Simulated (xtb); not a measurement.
xtb input (GFN2-xTB):

```bash
xtb mol.xyz --gfn 2 --ohess tight --chrg -1 --uhf 0
```
mol.xyz:
```
5

Si    -1.20514480     0.13970707    -0.21914251
Ge     1.03314792     0.44895341    -0.82580077
H     -2.14705364    -0.78586856     0.50348589
H      1.37803177    -0.96589176    -0.09964621
H      0.97132024     1.20455974     0.63076321
```

Output:

```
           -------------------------------------------------
          |                Calculation Setup                |
           -------------------------------------------------

           -------------------------------------------------
          |                 G F N 2 - x T B                 |
           -------------------------------------------------

        Reference                      10.1021/acs.jctc.8b01176
      * Hamiltonian:
        H0-scaling (s, p, d)           1.850000    2.230000    2.230000
        zeta-weighting                 0.500000
      * Dispersion:
        s8                             2.700000
        a1                             0.520000
        a2                             5.000000
        s9                             5.000000
      * Repulsion:
        kExp                           1.500000    1.000000
        rExp                           1.000000
      * Coulomb:
        alpha                          2.000000
        third order                    shell-resolved
        anisotropic                    true
        a3                             3.000000
        a5                             4.000000
        cn-shift                       1.200000
        cn-exp                         4.000000
        max-rad                        5.000000

          ...................................................
          :                      SETUP                      :
          :.................................................:
          :  # basis functions                  23          :
          :  # atomic orbitals                  21          :
          :  # shells                            9          :
          :  # electrons                        12          :
          :  max. iterations                   250          :
          :  Hamiltonian                  GFN2-xTB          :
          :  restarted?                      false          :
          :  GBSA solvation                  false          :
          :  PC potential                    false          :
          :  electronic temp.          300.0000000     K    :
          :  accuracy                    1.0000000          :
          :  -> integral cutoff          0.2500000E+02      :
          :  -> integral neglect         0.1000000E-07      :
          :  -> SCF convergence          0.1000000E-05 Eh   :
          :  -> wf. convergence          0.1000000E-03 e    :
          :  Broyden damping             0.4000000          :
          :  net charge                         -1          :
          :  unpaired electrons                  0          :
          ...................................................

 iter      E             dE          RMSdq      gap      omega  full diag
   1     -5.2533524 -0.525335E+01  0.163E+01    0.32       0.0  T
   2     -5.2648140 -0.114616E-01  0.117E+01    0.71       1.0  T
   3     -5.2129941  0.518200E-01  0.911E+00    0.65       1.0  T
   4     -5.2872983 -0.743043E-01  0.279E+00    0.95       1.0  T
   5     -5.2912382 -0.393992E-02  0.916E-01    1.08       1.0  T
   6     -5.2906997  0.538558E-03  0.115E+00    1.10       1.0  T
[...]
     3   1 H    0.981 --     1 Si   0.928
     4   1 H    0.508 --     2 Ge   0.497
     5   1 H    0.485 --     2 Ge   0.506
 ---------------------------------------------------------------------------

Topologies differ in total number of bonds
Writing topology from bond orders to xtbtopo.mol

molecular dipole:
                 x           y           z       tot (Debye)
 q only:       -2.368       0.535      -1.891
   full:       -0.752       0.059      -1.580       4.449
molecular quadrupole (traceless):
                xx          xy          yy          xz          yz          zz
 q only:        1.366       1.426      -8.160      -2.830      -5.475       6.794
  q+dip:       -3.548       3.969      -5.444      -5.650      -4.987       8.991
   full:       -7.085       6.109      -4.564      -2.388      -4.271      11.649

           -------------------------------------------------
          |                Geometry Summary                 |
           -------------------------------------------------

      molecular mass/u    :      103.7368711
   center of mass at/Å    :        0.2717224       0.4068594      -0.7379006
  moments of inertia/u·Å² :        0.1031307E+02   0.1249872E+03   0.1276823E+03
rotational constants/cm⁻¹ :        0.1634589E+01   0.1348748E+00   0.1320279E+00

           -------------------------------------------------
          |               Frequency Printout                |
           -------------------------------------------------
 projected vibrational frequencies (cm⁻¹)
eigval :       -0.00    -0.00    -0.00     0.00     0.00     0.00
eigval :      192.78   358.40   427.20   464.38   518.67   612.79
eigval :     1081.73  1220.44  1858.16
 reduced masses (amu)
   1: 50.18   2: 30.30   3: 50.14   4: 67.44   5: 36.48   6: 18.30   7:  1.89   8: 38.94
   9:  2.73  10:  2.76  11:  3.86  12:  2.45  13:  2.01  14:  1.79  15:  1.96
 IR intensities (km·mol⁻¹)
   1: 60.81   2:  3.51   3: 17.39   4: 13.08   5:  8.20   6:188.64   7: 98.99   8: 11.08
   9:297.14  10: 56.57  11:586.94  12:538.71  13:******  14:******  15:770.52
 Raman intensities (Ä⁴*amu⁻¹)
   1:  0.00   2:  0.00   3:  0.00   4:  0.00   5:  0.00   6:  0.00   7:  0.00   8:  0.00
   9:  0.00  10:  0.00  11:  0.00  12:  0.00  13:  0.00  14:  0.00  15:  0.00
 output can be read by thermo (or use thermo option).
 writing <g98.out> molden fake output.
 recommended (thermochemical) frequency scaling factor: 1.0
           -------------------------------------------------
          |             Thermodynamic Functions             |
           -------------------------------------------------

c1  symmetry found (for desy threshold:  0.10E+00) used in thermo

          ...................................................
          :                      SETUP                      :
          :.................................................:
          :  # frequencies                           9      :
          :  # imaginary freq.                       0      :
          :  linear?                             false      :
          :  only rotor calc.                    false      :
          :  symmetry                               c1      :
          :  rotational number                       1      :
          :  scaling factor                  1.0000000      :
          :  rotor cutoff                   50.0000000 cm⁻¹ :
          :  imag. cutoff                  -20.0000000 cm⁻¹ :
          :.................................................:

    mode    ω/cm⁻¹     T·S(HO)/kcal·mol⁻¹    T·S(FR)/kcal·mol⁻¹   T·S(vib)
   ------------------------------------------------------------------------
       1    192.78    -0.65621 ( 99.55%)    -0.65647 (  0.45%)    -0.65621
   ------------------------------------------------------------------------
Note: The following floating-point exceptions are signalling: IEEE_UNDERFLOW_FLAG IEEE_DENORMAL
normal termination of xtb

   temp. (K)  partition function   enthalpy   heat capacity  entropy
                                   cal/mol     cal/K/mol   cal/K/mol   J/K/mol
 298.15  VIB   2.98                 1171.522      8.866      6.101
         ROT  0.310E+05              888.752      2.981     23.532
         INT  0.924E+05             2060.274     11.847     29.633
         TR   0.102E+28             1481.254      4.968     39.809
         TOT                        3541.5284    16.8147    69.4421   290.5459

       T/K    H(0)-H(T)+PV         H(T)/Eh          T*S/Eh         G(T)/Eh
   ------------------------------------------------------------------------
    298.15    0.564378E-02    0.209862E-01    0.329942E-01   -0.120080E-01
   ------------------------------------------------------------------------

         :::::::::::::::::::::::::::::::::::::::::::::::::::::
         ::                  THERMODYNAMIC                  ::
         :::::::::::::::::::::::::::::::::::::::::::::::::::::
         :: total free energy          -5.319403958124 Eh   ::
         ::.................................................::
         :: total energy               -5.307395979811 Eh   ::
         :: zero point energy           0.015342432195 Eh   ::
         :: G(RRHO) w/o ZPVE           -0.027350410508 Eh   ::
         :: G(RRHO) contrib.           -0.012007978313 Eh   ::
         :::::::::::::::::::::::::::::::::::::::::::::::::::::

optimized geometry written to: xtbopt.xyz

           -------------------------------------------------
          | TOTAL ENERGY               -5.307395979811 Eh   |
          | TOTAL ENTHALPY             -5.286409762837 Eh   |
          | TOTAL FREE ENERGY          -5.319403958124 Eh   |
          | GRADIENT NORM               0.000073738982 Eh/α |
          | HOMO-LUMO GAP               1.484219925916 eV   |
           -------------------------------------------------

------------------------------------------------------------------------
------------------------------------------------------------------------
 total:
 SCF:
 ANC optimizer:
 analytical hessian:
```

It need not be the lowest isomer of its formula. Whether it binds its extra electron was not tested at this geometry.
